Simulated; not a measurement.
Input (B3LYP-D3(BJ)/def2-TZVP):

Input:
```yaml
crystal:
  periodic: [false, false, false]
  atoms:
    - {symbol: F, position_ang: [-0.04955680, 1.27204706, -0.51719781]}
    - {symbol: C, position_ang: [0.00228410, 0.27399131, 0.46146576]}
    - {symbol: Cl, position_ang: [1.53528651, -0.65963986, 0.02996891]}
    - {symbol: Cl, position_ang: [-1.37342053, -0.85844361, -0.01831555]}
basis:
  gaussian:
    orbitals: def2-TZVP
hamiltonian:
  xc: b3lyp
  dispersion: d3bj
total_charge: -1
relax: {f_tol: 0.002, max_steps: 150}
```

Output:

```
Functional definition: B3LYP
integrals: 0.05 GiB planned
862 factors; their error is unknown
mean field: 0.48 GiB planned
mean field evaluation 1: about -28801.0956 eV, gradient 2.1e1 eV
mean field evaluation 2: about -28800.5399 eV, gradient 2.9e1 eV
mean field evaluation 4: about -28802.0122 eV, gradient 1.7e0 eV
mean field evaluation 8: about -28802.0874 eV, gradient 2.1e-1 eV
mean field evaluation 16: about -28802.0875 eV, gradient 4.9e-5 eV
mean field -28802.08746877 eV, -1058.4571917211 hartree, gradient 4.9e-5 eV, S^2 0.000000; 0 other end points of the search recorded, 0 dependent functions left out
the calculation of the forces begins
reference -28802.08766880 eV, -1058.4571990723 hartree; 25, 25 occupied and 111, 111 virtual orbitals, 862 factors
relax step   1: F+E_penalty+E_count = -28802.24997176 eV  Δ(F+E_penalty+E_count) = +0.000e0 eV  max|allowed force component| = 1.189e0 eV/Å  Δτ_max = 0.0000 Å  (27 SCF iters, accepted)
these checks for a lower state are left out or cut short: starts, cluster_reference, orbital_swaps, neighbouring_geometries, increment
integrals: 0.05 GiB planned
862 factors; their error is unknown
mean field: 0.48 GiB planned
mean field -28802.16117326 eV, -1058.4599003115 hartree, gradient 1.2e-5 eV, S^2 0.000000; 0 other end points of the search recorded, 0 dependent functions left out
the calculation of the forces begins
reference -28802.16137419 eV, -1058.4599076952 hartree; 25, 25 occupied and 111, 111 virtual orbitals, 862 factors
relax step   2: F+E_penalty+E_count = -28802.32340945 eV  Δ(F+E_penalty+E_count) = -7.344e-2 eV  max|allowed force component| = 8.638e-1 eV/Å  Δτ_max = 0.0429 Å  (30 SCF iters, accepted)
these checks for a lower state are left out or cut short: starts, cluster_reference, orbital_swaps, neighbouring_geometries, increment
integrals: 0.05 GiB planned
862 factors; their error is unknown
mean field: 0.48 GiB planned
mean field -28802.24535501 eV, -1058.4629939337 hartree, gradient 2.4e-5 eV, S^2 0.000000; 0 other end points of the search recorded, 0 dependent functions left out
the calculation of the forces begins
reference -28802.24555943 eV, -1058.4630014457 hartree; 25, 25 occupied and 111, 111 virtual orbitals, 862 factors
relax step   3: F+E_penalty+E_count = -28802.40427863 eV  Δ(F+E_penalty+E_count) = -8.087e-2 eV  max|allowed force component| = 6.419e-1 eV/Å  Δτ_max = 0.0672 Å  (30 SCF iters, accepted)
these checks for a lower state are left out or cut short: starts, cluster_reference, orbital_swaps, neighbouring_geometries, increment
integrals: 0.05 GiB planned
862 factors; their error is unknown
mean field: 0.48 GiB planned
mean field evaluation 32: about -28802.1909 eV, gradient 1.6e-2 eV
mean field -28802.25989771 eV, -1058.4635283681 hartree, gradient 1.1e-5 eV, S^2 0.000000; 0 other end points of the search recorded, 0 dependent functions left out
the calculation of the forces begins
reference -28802.26010267 eV, -1058.4635359000 hartree; 25, 25 occupied and 111, 111 virtual orbitals, 862 factors
relax step   4: F+E_penalty+E_count = -28802.41792862 eV  Δ(F+E_penalty+E_count) = -1.365e-2 eV  max|allowed force component| = 4.558e-1 eV/Å  Δτ_max = 0.0190 Å  (33 SCF iters, accepted)
these checks for a lower state are left out or cut short: starts, cluster_reference, orbital_swaps, neighbouring_geometries, increment
integrals: 0.05 GiB planned
862 factors; their error is unknown
mean field: 0.48 GiB planned
mean field -28802.27171462 eV, -1058.4639626313 hartree, gradient 2.0e-5 eV, S^2 0.000000; 0 other end points of the search recorded, 0 dependent functions left out
the calculation of the forces begins
reference -28802.27191857 eV, -1058.4639701262 hartree; 25, 25 occupied and 111, 111 virtual orbitals, 862 factors
relax step   5: F+E_penalty+E_count = -28802.42921422 eV  Δ(F+E_penalty+E_count) = -1.129e-2 eV  max|allowed force component| = 1.531e-1 eV/Å  Δτ_max = 0.0248 Å  (31 SCF iters, accepted)
these checks for a lower state are left out or cut short: starts, cluster_reference, orbital_swaps, neighbouring_geometries, increment
integrals: 0.05 GiB planned
862 factors; their error is unknown
mean field: 0.48 GiB planned
mean field -28802.27244592 eV, -1058.4639895063 hartree, gradient 1.1e-5 eV, S^2 0.000000; 0 other end points of the search recorded, 0 dependent functions left out
the calculation of the forces begins
reference -28802.27265023 eV, -1058.4639970145 hartree; 25, 25 occupied and 111, 111 virtual orbitals, 862 factors
relax step   6: F+E_penalty+E_count = -28802.42985601 eV  Δ(F+E_penalty+E_count) = -6.418e-4 eV  max|allowed force component| = 1.085e-2 eV/Å  Δτ_max = 0.0038 Å  (32 SCF iters, accepted)
these checks for a lower state are left out or cut short: starts, cluster_reference, orbital_swaps, neighbouring_geometries, increment
integrals: 0.05 GiB planned
862 factors; their error is unknown
mean field: 0.48 GiB planned
mean field -28802.27247055 eV, -1058.4639904112 hartree, gradient 1.1e-5 eV, S^2 0.000000; 0 other end points of the search recorded, 0 dependent functions left out
the calculation of the forces begins
reference -28802.27267485 eV, -1058.4639979192 hartree; 25, 25 occupied and 111, 111 virtual orbitals, 862 factors
relax step   7: F+E_penalty+E_count = -28802.42985990 eV  Δ(F+E_penalty+E_count) = -3.885e-6 eV  max|allowed force component| = 4.338e-4 eV/Å  Δτ_max = 0.0004 Å  (33 SCF iters, accepted)
integrals: 0.05 GiB planned
862 factors; their error is unknown
mean field: 0.48 GiB planned
mean field evaluation 64: about -28802.2725 eV, gradient 1.1e-5 eV
mean field -28802.27247055 eV, -1058.4639904112 hartree, gradient 1.1e-5 eV, S^2 0.000000; 1 other end points of the search recorded, 0 dependent functions left out
the calculation of the forces begins
reference -28802.27267485 eV, -1058.4639979192 hartree; 25, 25 occupied and 111, 111 virtual orbitals, 862 factors
Total energy: -28802.43006420 eV, -1058.4697818712 hartree
Atom 0 at    -0.049083     1.265090    -0.513962 Å, force     0.000025    -0.000428     0.000093 eV/Å
Atom 1 at    -0.003715     0.355680     0.500389 Å, force    -0.000043     0.000434     0.000213 eV/Å
Atom 2 at     1.638082    -0.690037     0.010592 Å, force     0.000087    -0.000003    -0.000153 eV/Å
Atom 3 at    -1.470691    -0.902778    -0.041097 Å, force    -0.000069    -0.000002    -0.000153 eV/Å
Dipole moment:    -0.003885     0.101461    -0.183561 e Å
```
